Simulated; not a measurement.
Isomers of C$_{4}$H$_{12}$CuPS (singlet), relaxed with r2SCAN-D4/def2-SVP; total energies from the program at PBE-QIDH/def2-TZVP.

```
isomer                description  energy (Eh)
     A  Cu(PMe3)(SMe) (C₄H₁₂CuPS)  -2538.67944
     B    Cu(SPMe3)Me (C4H12CuPS)  -2538.67256
```

Correlated methods freeze 23 core orbitals.

A: The test of the restricted singlet for broken spin symmetry was undecided. B: The test of the restricted singlet for broken spin symmetry was undecided.

Problem. Work out the relative energies (1 Eh = 2625.5 kJ/mol) and the Boltzmann populations at 800 K from electronic energies alone (R = 8.314 J/mol/K).

Solution. ΔE: A 0.0, B 18.1 kJ/mol. RT = 6.65 kJ/mol. Factors exp(−ΔE/RT): A 1, B 0.0658; sum 1.066. Populations: A 93.8 %, B 6.2 %. Zero-point energy, vibrational entropy and symmetry numbers are left out and can shift these; an error of 4 kJ/mol changes a ratio by a factor of 1.8. Over the other density-functional and correlated levels in def2 sets, the gap between A and B ranges from 3 to 26 kJ/mol.

Of two timed runs behind this (inputs of 19 atoms), the shorter took 18 s of wall time and the longer 20 s, on 4 threads of Arm Neoverse V1. Launch command: `dft run in.yaml --threads 4 --pin off --events-out ev --progress --plain --max-ram 4787MiB`. The hosts were shared, so the times are rough. The program was a development build.
